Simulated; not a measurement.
Reactions of C2H6BFSSi, SMILES `BC(=C)S[SiH2]F`.

Calculated with an electronic-structure code (gas phase, PBE0-D4/def2-TZVP geometries, no zero-point term in ΔE). CBS: MP2 limit from def2 TZ/QZ plus the TZ coupled-cluster correction, frozen cores. This one scheme is used for every species, atoms too. DFT in def2-TZVPP. Open shells (•) are unrestricted, without spin–orbit coupling. Spin–orbit coupling would lower the free atoms: a little for B, C, F, S, Si. For Se outer-core shells are correlated without core-valence functions, so the limit isn't a true one: a few kJ/mol of doubt a bond, and 10 to 20 or more in all where bonds break to atoms. Scalar relativity is left out up to krypton. Each species was taken in one conformer, which may not be the lowest.

| reaction | ωB97X-V (eV) | MP2/CBS(def2) (eV) | ωB97M-V (eV) | PBE0-D4 (eV) |
| --- | --- | --- | --- | --- |
| `BC(=C)S[SiH2]F` + `COC=N` → `COC(=N)[SiH2]F` + `BC(=C)S` | 0.69 | 0.75 | 0.70 | 0.73 |
| `BC(=C)S[SiH2]F` + `O[SiH2][SiH3]` → `F[SiH2]O[SiH2][SiH3]` + `BC(=C)S` | -0.73 | -0.71 | -0.72 | -0.63 |
| `BC(=C)S[SiH2]F` + `O=CO` → `O=CO[SiH2]F` + `BC(=C)S` | -0.33 | -0.32 | -0.33 | -0.22 |
| `BC(=C)S[SiH2]F` + `C[SeH]` → `F[SiH2][SeH]` + `BC(=C)SC` | -0.04 | -0.07 | -0.04 | -0.07 |
| `BC(=C)S[SiH2]F` + H₂S → `C=C(S)S[SiH2]F` + BH₃ | 0.74 | 0.69 | 0.77 | 0.77 |
| `BC(=C)S[SiH2]F` → B• + 2 C• + F• + 6 H• + S• + Si• | 47.07 | 47.82 | 47.12 | 47.04 |
| `BC(=C)S[SiH2]F` → `BC(=C)S` + `F[SiH]` | 2.80 | 2.96 | 2.65 | 2.84 |
| `BC(=C)S[SiH2]F` + `C=[C]([AlH2])S` → `B[C](=C)[AlH2]` + `C=C(S)S[SiH2]F` | 0.19 | 0.17 | 0.19 | 0.22 |
| `BC(=C)S[SiH2]F` → `C=CB(S)[SiH2]F` | -0.47 | -0.39 | -0.44 | -0.53 |
| `BC(=C)S[SiH2]F` + `CCC` → `CC[SiH2]F` + `BC(=C)SC` | 0.71 | 0.74 | 0.71 | 0.72 |

Question: Give the CCSD(T)/CBS values in the same order. (Best estimate.)

Answer: Computed: 0.70, -0.74, -0.35, -0.06, 0.76, 46.87, 2.74, 0.20, -0.47, 0.73 eV.

Largest T1 diagnostic: 0.016, for `O=CO`.

Wall-clock times of runs on species here (3 to 12 atoms): PBE0-D4/def2-TZVPP single point (20 runs), 0.25 to 5.5 s each on 2 to 4 threads; B97M-V/def2-TZVPP single point (14 runs), 0.55 to 13 s each on 2 threads; PBE0-D4/def2-TZVP relaxation (20 runs), 0.6 to 92 s each on 2 to 4 threads, plus one NVIDIA H100 GPU for one of the runs; PBE0-D4/def2-TZVP vibrational analysis (14 runs), 2.9 s to 2.8 min each on 2 threads, plus one NVIDIA H100 GPU for one of the runs. They ran on various AMD EPYC, Arm Neoverse and Intel Xeon processors (where recorded). Some hosts and some GPUs were shared, so the times are rough. The program was a development build.
